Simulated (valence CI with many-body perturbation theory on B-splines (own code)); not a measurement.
# Bk⁷⁵⁺: E2, M1 decay

Computed by relativistic CI+MBPT: four valence electrons over a frozen Dirac-Fock core [Ar], a basis of 9 s, 9 p, 10 d, 8 f, 5 g, 3 h, 1 i functions for each j, with the one-electron correlation potential Σ1, the two-electron term Σ2, the three-electron term Σ3, Breit, model QED; selected CI, second order for the rest (own B-spline code, finite nucleus).

The last digits are not significant, and no measured levels were compared; by estimate large intervals hold to a few tenths of a per cent, small ones and those within an open d or f shell to about a per cent. The list stops below the first excitations out of the core. Only levels of the ground parity were solved; by the run's estimate the other parity begins above the list, which can be wrong where configurations are misplaced.

Lines 1 to 5 of 5 in falling wavelength, among levels below 348.90 eV, chosen from the decays that carry over 1 % of a level's rate. Wavelengths and rates use the calculated energies. Electric multipoles are in the length gauge, E1 and E2 with the static RPA response of the core. Weak lines are less certain than strong ones. Lines between different terms over intervals too small for the method are left out, as are lines whose strength nearly cancels. Branching is blank where the lifetime is uncertain.

Levels are named by their leading jj configuration (3d3/2^4 stands for four electrons in 3d with j = 3/2), which in mixed levels can hold well under half, so a name can repeat and another be missing.

| λ vac (Å) | Upper | Lower | Type | A (s⁻¹) | Branch % |
| --- | --- | --- | --- | --- | --- |
| 3111 | (3d3/2^3 3d5/2) J=3 | (3d3/2^3 3d5/2) J=2 | M1 | 2.75e+02 |  |
| 1040 | (3d3/2^3 3d5/2) J=3 | (3d3/2^3 3d5/2) J=4 | M1 | 5.63e+03 |  |
| 551.4 | (3d3/2^3 3d5/2) J=2 | (3d3/2^3 3d5/2) J=1 | M1 | 5.49e+04 | 36.8 |
| 50.12 | (3d3/2^3 3d5/2) J=1 | (3d3/2^4) J=0 | M1 | 1.77e+08 | 100.0 |
| 45.95 | (3d3/2^3 3d5/2) J=2 | (3d3/2^4) J=0 | E2 | 9.44e+04 | 63.2 |

Timing: the calculation behind this took 39 s on one thread of Arm Neoverse V2. The host was shared, so the time is rough.
